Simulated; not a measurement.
Reactions of C7H13ClO2 (`CCCCOC(=O)CCCl`).

Isolated molecules relaxed with PBE0-D4/def2-TZVP; ΔE leaves out vibrations. CCSD(T)/CBS adds triple-zeta CCSD(T) − MP2 to the extrapolated MP2 energy (def2 sets, frozen cores). This one scheme is used for every species, atoms too. For atomizations the MP2-based limit and the directly extrapolated one differ by several kJ/mol either way, and by 10 to 25 for some Ge, Se and Sn compounds, so smaller differences from it don't rank the levels. Functionals use def2-TZVPP. B3LYP here is the variant with VWN-RPA as its local correlation; programs differ in this. Open shells (•) are unrestricted, without spin–orbit coupling. Spin–orbit coupling would lower the free atoms: a little for C, Cl, O. One conformer a species, not always the lowest.

```tsv
reaction	ωB97M-V (kJ/mol)	r2SCAN-D4 (kJ/mol)	B3LYP-D4 (kJ/mol)	PBE0-D4 (kJ/mol)	CCSD(T)/CBS(def2) (kJ/mol)
`CCCCOC(=O)CCCl` + CH₄ → `CCCOC(=O)CCCl` + `CC`	8	8	8	7	8
`CCCCOC(=O)CCCl` → 7 C• + Cl• + 13 H• + 2 O•	9432	9440	9389	9479	9392
`CCCCOC(=O)CCCl` + `CO[SiH](S)Cl` → `CO[SiH](Cl)SC` + `CCCOC(=O)CCCl`	10	8	6	8	9
`CCCCOC(=O)CCCl` + `CC` → `CCCOC(=O)CCCl` + `CCC`	0	-1	0	0	-1
`CCCCOC(=O)CCCl` + H₂ → `CCCOC(=O)CCCl` + CH₄	-70	-71	-72	-70	-68
`CCCCOC(=O)CCCl` + `CC(C)CO` → `CC(C)COC(=O)CCCl` + `CCCCO`	5	4	4	4	3
`CCCCOC(=O)CCCl` → `CCCOC(=O)CCCl` + `[CH2]` (triplet)	437	411	426	432	435
`CCCCOC(=O)CCCl` + `CCCO` → `CCCOC(=O)CCCl` + `CCCCO`	0	0	0	0	-1
`CCCCOC(=O)CCCl` + `C=C` → `C=CC(=O)OCCCC` + `CCCl`	-12	-18	-16	-16	-12
`CCCCOC(=O)CCCl` + `CCC(C)C` → `CCCC(C)C` + `CCCOC(=O)CCCl`	1	1	1	1	0
```

Largest T1 diagnostic: 0.013, for `C=CC(=O)OCCCC`.

Wall-clock times of runs on species here (2 to 23 atoms): PBE0-D4/def2-TZVPP single point (18 runs), 0.05 to 21 s each on 2 to 5 threads, plus one NVIDIA H100 GPU for 7 of the runs; PBE0-D4/def2-TZVP vibrational analysis (10 runs), 0.15 s to 3.7 min each on 2 to 4 threads, plus one NVIDIA H100 GPU for one of the runs. They ran on various AMD EPYC, Arm Neoverse and Intel Xeon processors (where recorded). Some hosts and some GPUs were shared, and the program was a development build.
